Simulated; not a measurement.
Reactions of BClH$_{4}$SeSi, SMILES `[SiH3][Se]BCl`.

Isolated molecules relaxed with PBE0-D4/def2-TZVP; ΔE leaves out vibrations. CCSD(T)/CBS is the MP2 limit (def2-TZVPP, def2-QZVPP) plus CCSD(T) − MP2 in def2-TZVPP, frozen cores. This one scheme is used for every species. Functionals use def2-TZVPP. For Br, Ge, Se outer-core shells are correlated without core-valence functions, which leaves a few kJ/mol of doubt a bond. Scalar relativity is left out up to krypton. Each species was taken in one conformer, which may not be the lowest.

| reaction | r2SCAN-D4 (eV) |
| --- | --- |
| `[SiH3][Se]BCl` + `S[CH2][GeH3]` → `ClB[SeH]` + `[SiH3][GeH2][CH2]S` | 0.36 |
| `[SiH3][Se]BCl` + CH₃OH → `OCBCl` + `[SiH3][SeH]` | 0.66 |
| `[SiH3][Se]BCl` + `CCB(F)F` → `FB(F)C[SiH3]` + `C[Se]BCl` | 0.43 |
| `[SiH3][Se]BCl` + `O[SiH3]` → `O[SiH2][Se][SiH3]` + `BCl` | 0.00 |
| `[SiH3][Se]BCl` + `N=C=O` → `O=C=NBCl` + `[SiH3][SeH]` | -0.36 |
| `[SiH3][Se]BCl` → `ClB[SeH]` + `[SiH2]` | 3.24 |
| `[SiH3][Se]BCl` + `[AlH3]` → `[AlH2][Se][SiH3]` + `BCl` | -0.62 |
| `[SiH3][Se]BCl` + `CCN` → `NB[Se][SiH3]` + `CCCl` | -0.54 |
| `[SiH3][Se]BCl` + HBr → `[SiH3]Br` + `ClB[SeH]` | -0.35 |
| `[SiH3][Se]BCl` + `OC(O)=[Se]` → `OC(=[Se])O[SiH3]` + `ClB[SeH]` | -0.23 |

Task: Give the CCSD(T)/CBS values in the same order. (Best estimate.)

Result: The calculation gave: 0.40, 0.71, 0.46, -0.01, -0.31, 3.05, -0.64, -0.53, -0.34, -0.28 eV.

Largest T1 diagnostic: 0.018, for `N=C=O`.

Wall times of runs on species here (2 to 12 atoms): PBE0-D4/def2-TZVPP single point (25 runs), 0.25 to 4.4 s each; CCSD(T)/def2-QZVPP single point (7 runs), 2.1 to 89 s each; PBE0-D4/def2-TZVP relaxation (24 runs), 1.1 to 77 s each; PBE0-D4/def2-TZVP vibrational analysis (20 runs), 0.9 s to 4.1 min each. They ran on 2 to 4 threads of various AMD EPYC, Arm Neoverse and Intel Xeon processors (where recorded). Some hosts were shared, and the program was a development build.
